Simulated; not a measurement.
Ra84+, 4 electrons, occupied as [He] 2s2.

Calculated with a radial shooting solver on a logarithmic mesh with Libxc functionals: Dirac Kohn-Sham, relativistic LDA (MacDonald-Vosko exchange, VWN5 correlation), spin-unpolarised, spherical densities, finite nucleus; Fermi nuclear charge, rms radius 5.7211 fm.

Energy parts (eV):
| part | energy |
|---|---|
| total | -294033.81 |
| kinetic | 383400.83 |
| electron-nucleus | -683100.22 |
| Hartree | 6898.14 |
| exchange-correlation | -1232.56 |

Orbitals (lengths in bohr, moments of r in powers of bohr; <r^-3> diverges for s and p1/2; r(max) is where P^2 peaks):
orbital,occ.,eigenvalue (eV),<r^-3>,<r>,r(max),<r^4>,small-component weight
1s1/2,2,-114752.3,-,0.01459,0.008822,2.472e-07,1.14e-01
2s1/2,2,-28859.58,-,0.05839,0.05085,0.00002919,2.88e-02
2p1/2,0,-28614.99,-,0.04711,0.03632,0.00001612,2.86e-02
2p3/2,0,-25241.85,33370,0.05596,0.04422,0.00002742,2.52e-02
3s1/2,0,-12272.67,-,0.1383,0.1334,0.0007136,1.22e-02

The highest occupied level is 2s1/2 at -28860 eV. The density falls to 0.001 e/bohr^3 at r = 0.24 bohr. For comparison, the ionisation energy in NIST's Atomic Spectra Database is 29050 eV (theoretical). In exact Kohn-Sham theory the highest level is minus the ionisation energy, but local and semilocal functionals leave it too shallow, through self-interaction and a potential that decays too fast; potentials with the right tail come closer. The electron density at the nucleus is 4.17e+06 e/bohr^3. Summed over all electrons, <r^2> = 0.008776 bohr^2, which gives a Langevin (diamagnetic) susceptibility term of -0.00695 x 10^-6 cm^3/mol.

The run behind this needed 0.04 s (wall time) on one thread (processor not recorded).
